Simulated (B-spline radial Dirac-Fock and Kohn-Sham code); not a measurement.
**Ionisation of each subshell: Lr⁹⁸⁺**

System: Lr⁹⁸⁺, configuration [He] 2s2 2p1; nuclear rms radius 5.9465 fm (A = 266).

Input file task.json (cfg lists n, l and occupation; rrms is the nuclear radius in fm):

```json
{"items": [{
  "Z": 103,
  "q": 98,
  "cfg": [[1, 0, 2], [2, 0, 2], [2, 1, 1]],
  "A": 266,
  "rrms": 5.9465,
  "do": ["binding"]
}]}
```

Run with: `python xray_run.py task.json out`

Calculated with a radial finite-basis atomic code, using Dirac-Fock energy differences between relaxed states, corrected for Breit and QED terms. The model has no electron correlation. Energies are counted from the vacuum level.

All terms are in eV, carry their sign (relaxation lowers the binding energy) and add up to the binding energy; ⟨r⟩ is the mean radius of the orbital in the initial state.

```tsv
subshell	−ε (Koopmans)	relaxation	Breit	self-energy	vacuum polarisation	binding energy	⟨r⟩ (bohr)
1s	168699.7	-12.52	-565.40	-558.18	166.92	167730.5	0.011
2s	42797.2	-1.05	-70.11	-106.33	31.21	42650.9	0.046
2p	37517.4	-0.95	-60.39	-14.87	1.87	37443.1	0.047
```

For the deepest level, K (1s), the Breit terms make up -0.337 % of the binding energy, QED -0.233 % and orbital relaxation -0.007 %.

Going to the tabulated ground configuration of the next ion removes an electron from L2,3 (2p), computed at 37443.1 eV. NIST lists 42300 ± 500 eV as the ionisation energy of this species (theoretical), +4856.94 eV from the computed value. Where a p, d or f shell is open in either ion the computed value averages over both j values and all terms, while the table refers to the lowest levels; that difference holds spin-orbit splitting (largest in heavy or highly charged ions), term energies where several electrons share open shells, and correlation, and it can reach 10 % or more.
